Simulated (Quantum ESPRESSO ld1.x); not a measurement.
All-electron atom: the mendelevium ion Md+ in [Rn] 5f13 6d1 (not the ground configuration).

Method: scalar-relativistic Kohn-Sham, PBE, spin-unpolarised, spherical densities, point nucleus; computed with ld1.x of Quantum ESPRESSO 7.5.

Energy parts (hartree):
| part | energy |
|---|---|
| total | -35653.628 |
| kinetic | 44093.338 |
| electron-nucleus | -92250.142 |
| Hartree | 13064.579 |
| exchange-correlation | -561.402 |

Orbitals (lengths in bohr, moments of r in powers of bohr; <r^-3> diverges for s and p1/2; r(max) is where P^2 peaks; r(90%) holds 90 % of the orbital's charge):
| orbital | occ. | eigenvalue (hartree) | r(90%) | <1/r> | r(max) | <r^-3> |
|---|---|---|---|---|---|---|
| 1s | 2 | -5391.09 | 0.0221 | 148.2 | 0.0068 | - |
| 2s | 2 | -1046.12 | 0.0776 | 34.91 | 0.041 | - |
| 2p | 6 | -834.230 | 0.0779 | 27.27 | 0.037 | 71570 |
| 3s | 2 | -271.803 | 0.188 | 12.70 | 0.118 | - |
| 3p | 6 | -214.300 | 0.202 | 10.60 | 0.124 | 18030 |
| 3d | 10 | -172.047 | 0.190 | 9.712 | 0.102 | 1817 |
| 4s | 2 | -72.9551 | 0.392 | 5.563 | 0.263 | - |
| 4p | 6 | -54.2821 | 0.433 | 4.740 | 0.285 | 4977 |
| 4d | 10 | -38.1792 | 0.457 | 4.272 | 0.288 | 465.4 |
| 4f | 14 | -21.9988 | 0.459 | 3.933 | 0.245 | 107.6 |
| 5s | 2 | -16.9580 | 0.782 | 2.579 | 0.530 | - |
| 5p | 6 | -10.9631 | 0.897 | 2.176 | 0.597 | 1295 |
| 5d | 10 | -5.42571 | 1.06 | 1.829 | 0.667 | 101.9 |
| 5f | 13 | -0.42325 | 1.76 | 1.245 | 0.806 | 12.20 |
| 6s | 2 | -2.50386 | 1.75 | 1.084 | 1.11 | - |
| 6p | 6 | -1.15485 | 2.32 | 0.8141 | 1.37 | 184.0 |
| 6d | 1 | -0.20846 | 5.13 | 0.4090 | 2.26 | 3.769 |

The highest occupied level is 6d at -5.673 eV. Summed over all electrons, <r^2> = 65.03 bohr^2, which gives a Langevin (diamagnetic) susceptibility term of -51.5 x 10^-6 cm^3/mol. The density falls to 0.001 e/bohr^3 at r = 4.10 bohr.

The run behind this took 0.73 s on one thread (processor not recorded).
